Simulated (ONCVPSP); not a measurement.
**PBE ONCV dataset for uranium, scalar-relativistic all-electron reference.**

```
Element                 : uranium
Generator               : ONCVPSP 4.0.1
Type                    : optimised norm-conserving Vanderbilt (ONCV)
Functional              : PBE
Relativity              : scalar-relativistic
Frozen core             : [Xe] 4f14 5d10
Valence charge          : 14
Reference configuration : 5f3 6s2 6p6 6d1 7s2
Partial waves           : 6s+7s: rc 2.65 bohr, ncon 3, nbas 8, qcut 4.3 1/bohr, 3 projectors, debl 1.7 Ha; 6p: rc 2.70 bohr, ncon 3, nbas 8, qcut 4.4 1/bohr, 2 projectors, debl 2.9 Ha; 6d: rc 3.80 bohr, ncon 3, nbas 8, qcut 3.6 1/bohr, 2 projectors, debl 3.3 Ha; 5f: rc 1.70 bohr, ncon 4, nbas 9, qcut 11.5 1/bohr, 2 projectors, debl 0.5 Ha
Local potential         : polynomial inside 1.25 bohr (lpopt 5, dvloc0 -1 Ha)
Core correction         : Teter function fitted to the true core (icmod 2), fcfact 0.75
```

* Cutoffs needed: 44 Ha and 50 Ha (the cutoffs (Ha) at which the residual kinetic energy of the hardest occupied pseudo-wave falls to 1 and 0.1 mHa per electron)
* Ghost test: ghosts flagged at negative energy: s at -84.4 eV, p at -1.04 eV; GHOST(+) flagged for d at 122.1 eV; a true bound ghost makes a file unfit for plane-wave use
* Configuration tests: 2 of 4 tests not solved or not reliable
* rms error of d²Exc/dni dnj: 5.56 mHa without and 1.48 mHa with the model core

The ONCVPSP run behind this took 6.4 s (wall time) on one thread (processor not recorded).
